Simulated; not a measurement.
Spin states of neopentasilane, started from a rough parent molecule geometry. Each multiplicity (1, 3) was relaxed separately from this start (or a copy with other small noise):

```xyz
17

Si    -0.4015    -0.8924    -2.1577
Si     0.0102     0.0200    -0.0168
Si    -0.0392     2.3268    -0.0837
Si    -1.6773    -0.6854     1.4852
Si     2.1071    -0.7593     0.7666
H     -1.6626    -0.4579    -2.7072
H     -0.4537    -2.2997    -2.1367
H      0.5726    -0.4478    -3.1108
H      0.2237     2.9706     1.2201
H     -1.2713     2.8620    -0.5132
H      1.0042     2.8797    -1.0151
H     -3.0147    -0.3186     1.0606
H     -1.7077    -2.2051     1.5597
H     -1.4625    -0.2090     2.8327
H      2.1808    -2.2143     0.8511
H      3.1777    -0.3341    -0.1322
H      2.4143    -0.2357     2.0975
```

Charge 0. Energies are electronic, without zero-point terms. Runs at multiplicity 5 are not shown (unconverged, doubtful or too high), so this orders the listed states alone. The multiplicity alone is fixed; the spatial state is the one that the search reached.

Results with PBE0/def2-TZVP (unrestricted):

| state | ΔE (kcal/mol) | <S²> | point group | bonding | Hessian |
|---|---|---|---|---|---|
| singlet | 0.0 | 0.00 | Td | same bonds | minimum |
| triplet | 70.1 | 2.01 | Cs | separated H9Si4 + H3Si (closest contact H···H 3.6 Å), [SiH3].[SiH3][Si]([SiH3])[SiH3] | very flat minimum (lowest mode 15 cm⁻¹; its symmetry is not resolved) |

- singlet: Bond lengths (Å): Si1–Si2 2.341, Si1–H6 1.488, Si1–H7 1.488, Si1–H8 1.488, Si2–Si3 2.341, Si2–Si4 2.341, Si2–Si5 2.341, Si3–H9 1.488 (the first ones only); angles (°): Si2–Si1–H6 110.3, Si2–Si1–H7 110.3, Si2–Si1–H8 110.4, H6–Si1–H7 108.6, H6–Si1–H8 108.6, H7–Si1–H8 108.6, Si1–Si2–Si3 109.5, Si1–Si2–Si4 109.4 (the first ones only).
- triplet: Bond lengths (Å): Si1–Si2 2.327, Si1–H6 1.490, Si1–H7 1.488, Si1–H8 1.487, Si2–Si3 2.327, Si2–Si4 2.327, Si3–H9 1.487, Si3–H10 1.490 (the first ones only); angles (°): Si2–Si1–H6 111.8, Si2–Si1–H7 109.6, Si2–Si1–H8 109.6, H6–Si1–H7 108.4, H6–Si1–H8 108.3, H7–Si1–H8 109.1, Si1–Si2–Si3 116.5, Si1–Si2–Si4 116.5 (the first ones only); closest contact between the pieces: H7···H16 3.57.

triplet: Which piece holds the spin is not read from the run.
triplet: Distances between the pieces and their soft modes are only loosely converged.
